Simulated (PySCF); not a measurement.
Run record: geometry optimisation, `C[P](C)(C)->[Pt-]([Cl])([Cl])[Cl]` ([Pt(PMe3)Cl3]-).

Computed with PBE0-D3(BJ)/def2-SVP geometry optimisation, gas phase, def2 core potentials past Kr (PySCF 2.14.0). Start geometry: GFN2-xTB. A driver script takes a list of jobs; this job's settings line and coordinates (Å) are shown.

Input:
```
{"job": {"xc": "PBE0", "basis": "def2-SVP", "d3": "d3bj", "grid": 1, "maxiter": 30, "shake": 0.03, "kind": "geom"}, "charge": -1, "multiplicity": 1}
Pt    -2.202670    -0.108530     0.004590
P     -0.020320    -0.064860    -0.015560
C      0.729910     0.880850    -1.396430
C      0.865800     0.748010     1.444950
C      0.898770    -1.661760    -0.115260
H      1.862840     0.918220    -1.263270
H      0.421190     1.894350    -1.346970
H      0.572690     0.443120    -2.336280
H      0.359440     1.766180     1.589650
H      0.479160     0.174900     2.377470
H      1.825360     0.763370     1.388630
H      0.614740    -2.254630     0.777700
H      0.538620    -2.131110    -1.024740
H      1.935050    -1.472600    -0.039150
Cl    -2.033730     2.251950     0.062640
Cl    -4.533500     0.151290     0.028820
Cl    -2.341890    -2.299320    -0.076540
```

Output:
```
step   0  E = -1959.92006107  max force = 0.187608
step   1  E = -1959.95559036  max force = 0.016708
step   2  E = -1959.95189765  max force = 0.010137
step   3  E = -1959.95729396  max force = 0.006768
step   4  E = -1959.95823553  max force = 0.004845
step   5  E = -1959.95862962  max force = 0.000880
step   6  E = -1959.95865264  max force = 0.000321
step   7  E = -1959.95866264  max force = 0.000343
optimisation converged
```

Energies in Eh; «max force» is the largest Cartesian gradient component in Eh/bohr.

How much energy does the optimisation release, in kJ/mol?

E(step 0) − E(last step) = 0.038602 Eh, which is 101.3 kJ/mol.

In short: final energy -1959.95866 Eh after 7 steps.

Hardware: one thread of an Arm Neoverse V2 (shared host). Cost: 3.0 min wall, 0.92 GiB resident at most.
Labels such as C1 count atoms from 1, the log's own numbers from 0.
